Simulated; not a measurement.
## Molecular dynamics of CH5AlN2

Input file:

```yaml
crystal:
  periodic: [false, false, false]
  atoms:
    - { symbol: "N", position_ang: [-0.256472, -0.179788, -1.685353] }
    - { symbol: C, position_ang: [0.120928, 0.077926, -0.486467] }
    - { symbol: "N", position_ang: [1.231337, 0.850546, -0.260432] }
    - { symbol: Al, position_ang: [-0.888954, -0.469346, 1.142974] }
    - { symbol: H, position_ang: [-1.037095, -0.82227, -1.701976] }
    - { symbol: H, position_ang: [1.697991, 0.759108, 0.628748] }
    - { symbol: H, position_ang: [1.843589, 1.201953, -1.051447] }
    - { symbol: H, position_ang: [-2.283715, -1.066556, 0.979496] }
    - { symbol: H, position_ang: [-0.274747, -0.158744, 2.588221] }
basis:
  gaussian: { orbitals: def2-SVP }
hamiltonian:
  xc: pbe
md:
  timestep: 0.5
  n_steps: 150
  ensemble: nve_milne
  temperature: 1000.0
  initial_velocities: maxwell_boltzmann
  seed: 769388
  masses: [{ species: H, mass: 2.014 }]
scf:
  lower_state_search: "off"
```

Launched with:

```bash
$ dft run input.yaml --threads 1 --pin off --max-ram 2048MiB --backend cpu --events-out ev --progress --plain --runs-dir out
```

It goes on from the last frame of an earlier run, with new velocities.

Output, in part (one step line in 3, the closing report, with atoms numbered from 0):

```
md step     0: t =     0.00 fs  T =  1000.0 K  F+E_penalty+E_count = -10680.41580618 eV  E_kin = 0.904820 eV  conserved = -10679.51098618 eV  (18 SCF iters)
md step     3: t =     1.50 fs  T =   924.5 K  F+E_penalty+E_count = -10680.34754606 eV  E_kin = 0.836507 eV  conserved = -10679.51103908 eV  (21 SCF iters)
md step     6: t =     3.00 fs  T =   790.4 K  F+E_penalty+E_count = -10680.22621576 eV  E_kin = 0.715188 eV  conserved = -10679.51102766 eV  (21 SCF iters)
md step     9: t =     4.50 fs  T =   708.9 K  F+E_penalty+E_count = -10680.15243158 eV  E_kin = 0.641425 eV  conserved = -10679.51100677 eV  (21 SCF iters)
md step    12: t =     6.00 fs  T =   690.5 K  F+E_penalty+E_count = -10680.13576656 eV  E_kin = 0.624782 eV  conserved = -10679.51098435 eV  (22 SCF iters)
md step    15: t =     7.50 fs  T =   673.9 K  F+E_penalty+E_count = -10680.12073040 eV  E_kin = 0.609761 eV  conserved = -10679.51096987 eV  (22 SCF iters)
md step    18: t =     9.00 fs  T =   621.0 K  F+E_penalty+E_count = -10680.07288577 eV  E_kin = 0.561918 eV  conserved = -10679.51096760 eV  (23 SCF iters)
md step    21: t =    10.50 fs  T =   540.2 K  F+E_penalty+E_count = -10679.99974084 eV  E_kin = 0.488759 eV  conserved = -10679.51098203 eV  (22 SCF iters)
md step    24: t =    12.00 fs  T =   507.2 K  F+E_penalty+E_count = -10679.96990834 eV  E_kin = 0.458900 eV  conserved = -10679.51100871 eV  (23 SCF iters)
md step    27: t =    13.50 fs  T =   555.9 K  F+E_penalty+E_count = -10680.01399909 eV  E_kin = 0.502975 eV  conserved = -10679.51102375 eV  (23 SCF iters)
md step    30: t =    15.00 fs  T =   571.3 K  F+E_penalty+E_count = -10680.02796756 eV  E_kin = 0.516943 eV  conserved = -10679.51102500 eV  (23 SCF iters)
md step    33: t =    16.50 fs  T =   518.9 K  F+E_penalty+E_count = -10679.98053151 eV  E_kin = 0.469512 eV  conserved = -10679.51101941 eV  (22 SCF iters)
md step    36: t =    18.00 fs  T =   477.8 K  F+E_penalty+E_count = -10679.94334236 eV  E_kin = 0.432339 eV  conserved = -10679.51100322 eV  (22 SCF iters)
md step    39: t =    19.50 fs  T =   487.7 K  F+E_penalty+E_count = -10679.95224837 eV  E_kin = 0.441264 eV  conserved = -10679.51098481 eV  (22 SCF iters)
md step    42: t =    21.00 fs  T =   524.4 K  F+E_penalty+E_count = -10679.98542418 eV  E_kin = 0.474451 eV  conserved = -10679.51097288 eV  (22 SCF iters)
md step    45: t =    22.50 fs  T =   545.8 K  F+E_penalty+E_count = -10680.00478573 eV  E_kin = 0.493815 eV  conserved = -10679.51097039 eV  (21 SCF iters)
md step    48: t =    24.00 fs  T =   497.6 K  F+E_penalty+E_count = -10679.96121941 eV  E_kin = 0.450237 eV  conserved = -10679.51098254 eV  (21 SCF iters)
md step    51: t =    25.50 fs  T =   403.7 K  F+E_penalty+E_count = -10679.87628488 eV  E_kin = 0.365271 eV  conserved = -10679.51101436 eV  (22 SCF iters)
md step    54: t =    27.00 fs  T =   404.6 K  F+E_penalty+E_count = -10679.87716562 eV  E_kin = 0.366133 eV  conserved = -10679.51103276 eV  (22 SCF iters)
md step    57: t =    28.50 fs  T =   453.3 K  F+E_penalty+E_count = -10679.92119017 eV  E_kin = 0.410166 eV  conserved = -10679.51102426 eV  (22 SCF iters)
md step    60: t =    30.00 fs  T =   447.5 K  F+E_penalty+E_count = -10679.91591446 eV  E_kin = 0.404892 eV  conserved = -10679.51102229 eV  (22 SCF iters)
md step    63: t =    31.50 fs  T =   451.8 K  F+E_penalty+E_count = -10679.91983040 eV  E_kin = 0.408818 eV  conserved = -10679.51101203 eV  (22 SCF iters)
md step    66: t =    33.00 fs  T =   512.2 K  F+E_penalty+E_count = -10679.97448714 eV  E_kin = 0.463489 eV  conserved = -10679.51099800 eV  (22 SCF iters)
md step    69: t =    34.50 fs  T =   581.7 K  F+E_penalty+E_count = -10680.03731077 eV  E_kin = 0.526320 eV  conserved = -10679.51099069 eV  (22 SCF iters)
md step    72: t =    36.00 fs  T =   618.4 K  F+E_penalty+E_count = -10680.07052319 eV  E_kin = 0.559528 eV  conserved = -10679.51099523 eV  (22 SCF iters)
md step    75: t =    37.50 fs  T =   651.6 K  F+E_penalty+E_count = -10680.10061768 eV  E_kin = 0.589609 eV  conserved = -10679.51100898 eV  (21 SCF iters)
md step    78: t =    39.00 fs  T =   733.7 K  F+E_penalty+E_count = -10680.17486583 eV  E_kin = 0.663840 eV  conserved = -10679.51102562 eV  (21 SCF iters)
md step    81: t =    40.50 fs  T =   842.7 K  F+E_penalty+E_count = -10680.27356918 eV  E_kin = 0.762531 eV  conserved = -10679.51103848 eV  (21 SCF iters)
md step    84: t =    42.00 fs  T =   877.4 K  F+E_penalty+E_count = -10680.30489723 eV  E_kin = 0.793860 eV  conserved = -10679.51103691 eV  (21 SCF iters)
md step    87: t =    43.50 fs  T =   833.3 K  F+E_penalty+E_count = -10680.26497144 eV  E_kin = 0.753944 eV  conserved = -10679.51102792 eV  (21 SCF iters)
md step    90: t =    45.00 fs  T =   786.2 K  F+E_penalty+E_count = -10680.22235100 eV  E_kin = 0.711340 eV  conserved = -10679.51101094 eV  (21 SCF iters)
md step    93: t =    46.50 fs  T =   752.2 K  F+E_penalty+E_count = -10680.19162041 eV  E_kin = 0.680628 eV  conserved = -10679.51099290 eV  (21 SCF iters)
md step    96: t =    48.00 fs  T =   692.4 K  F+E_penalty+E_count = -10680.13746599 eV  E_kin = 0.626484 eV  conserved = -10679.51098212 eV  (21 SCF iters)
md step    99: t =    49.50 fs  T =   597.7 K  F+E_penalty+E_count = -10680.05177150 eV  E_kin = 0.540790 eV  conserved = -10679.51098155 eV  (22 SCF iters)
md step   102: t =    51.00 fs  T =   479.9 K  F+E_penalty+E_count = -10679.94522904 eV  E_kin = 0.434240 eV  conserved = -10679.51098897 eV  (22 SCF iters)
md step   105: t =    52.50 fs  T =   371.2 K  F+E_penalty+E_count = -10679.84688609 eV  E_kin = 0.335876 eV  conserved = -10679.51101009 eV  (22 SCF iters)
md step   108: t =    54.00 fs  T =   375.0 K  F+E_penalty+E_count = -10679.85031904 eV  E_kin = 0.339295 eV  conserved = -10679.51102356 eV  (22 SCF iters)
md step   111: t =    55.50 fs  T =   460.5 K  F+E_penalty+E_count = -10679.92765601 eV  E_kin = 0.416639 eV  conserved = -10679.51101691 eV  (22 SCF iters)
md step   114: t =    57.00 fs  T =   524.9 K  F+E_penalty+E_count = -10679.98596301 eV  E_kin = 0.474949 eV  conserved = -10679.51101398 eV  (21 SCF iters)
md step   117: t =    58.50 fs  T =   574.2 K  F+E_penalty+E_count = -10680.03055344 eV  E_kin = 0.519548 eV  conserved = -10679.51100575 eV  (22 SCF iters)
md step   120: t =    60.00 fs  T =   626.5 K  F+E_penalty+E_count = -10680.07785091 eV  E_kin = 0.566857 eV  conserved = -10679.51099408 eV  (22 SCF iters)
md step   123: t =    61.50 fs  T =   672.7 K  F+E_penalty+E_count = -10680.11966575 eV  E_kin = 0.608678 eV  conserved = -10679.51098776 eV  (21 SCF iters)
md step   126: t =    63.00 fs  T =   730.0 K  F+E_penalty+E_count = -10680.17148667 eV  E_kin = 0.660501 eV  conserved = -10679.51098611 eV  (22 SCF iters)
md step   129: t =    64.50 fs  T =   788.9 K  F+E_penalty+E_count = -10680.22477593 eV  E_kin = 0.713793 eV  conserved = -10679.51098275 eV  (22 SCF iters)
md step   132: t =    66.00 fs  T =   770.2 K  F+E_penalty+E_count = -10680.20783418 eV  E_kin = 0.696851 eV  conserved = -10679.51098352 eV  (22 SCF iters)
md step   135: t =    67.50 fs  T =   684.8 K  F+E_penalty+E_count = -10680.13058293 eV  E_kin = 0.619589 eV  conserved = -10679.51099373 eV  (22 SCF iters)
md step   138: t =    69.00 fs  T =   624.3 K  F+E_penalty+E_count = -10680.07585537 eV  E_kin = 0.564855 eV  conserved = -10679.51100023 eV  (22 SCF iters)
md step   141: t =    70.50 fs  T =   586.7 K  F+E_penalty+E_count = -10680.04184723 eV  E_kin = 0.530849 eV  conserved = -10679.51099847 eV  (22 SCF iters)
md step   144: t =    72.00 fs  T =   554.7 K  F+E_penalty+E_count = -10680.01291522 eV  E_kin = 0.501919 eV  conserved = -10679.51099609 eV  (22 SCF iters)
md step   147: t =    73.50 fs  T =   543.8 K  F+E_penalty+E_count = -10680.00301666 eV  E_kin = 0.492026 eV  conserved = -10679.51099115 eV  (21 SCF iters)
md step   150: t =    75.00 fs  T =   553.8 K  F+E_penalty+E_count = -10680.01210836 eV  E_kin = 0.501121 eV  conserved = -10679.51098783 eV  (21 SCF iters)
Total energy: -10680.01214847 eV, -392.4832072839 hartree
Atom 0 at    -0.267593    -0.358602    -1.440750 Å, force    -1.115915    -1.119365    -2.740864 eV/Å
Atom 1 at     0.136680     0.192605    -0.364535 Å, force     0.369988     1.623087    -0.406076 eV/Å
Atom 2 at     1.268282     0.996277    -0.390515 Å, force    -0.500553    -0.635862     0.146055 eV/Å
Atom 3 at    -0.899796    -0.479353     1.063579 Å, force     0.271773    -0.311700     1.230427 eV/Å
Atom 4 at    -1.258401    -0.669054    -1.711679 Å, force     1.450439     0.270727     1.412546 eV/Å
Atom 5 at     1.577531     1.150570     0.542063 Å, force     0.709319     0.433887     1.235187 eV/Å
Atom 6 at     2.055888     0.788987    -1.003765 Å, force    -0.057643    -0.100614    -0.685906 eV/Å
Atom 7 at    -2.408857    -0.532935     0.827995 Å, force    -1.023966    -0.066630    -0.125233 eV/Å
Atom 8 at    -0.148432    -1.143847     2.328452 Å, force    -0.103442    -0.093530    -0.066135 eV/Å
Dipole moment:     0.202493     0.107170     0.104405 e Å
```

The run went to its last step. The conserved energy stayed within 0.006 meV per atom of its start (net change -0.00022 meV per atom), so the integration is sound. A run of 0.075 ps of so small a system gives no equilibrium averages.

The same pairs are bonded in the first frame and the last. Pairs count as bonded within 1.25 times the sum of covalent radii (0.12 Å more for H–H).

Last frame:

```xyz
9
Properties=species:S:1:pos:R:3
N -0.268 -0.359 -1.441
C 0.137 0.193 -0.364
N 1.268 0.996 -0.391
Al -0.900 -0.479 1.064
H -1.258 -0.669 -1.712
H 1.577 1.151 0.542
H 2.056 0.789 -1.004
H -2.409 -0.533 0.828
H -0.148 -1.144 2.329
```

The run took 3.9 min on 1 thread of Arm Neoverse V1 (shared host), peak memory 0.1 GiB.
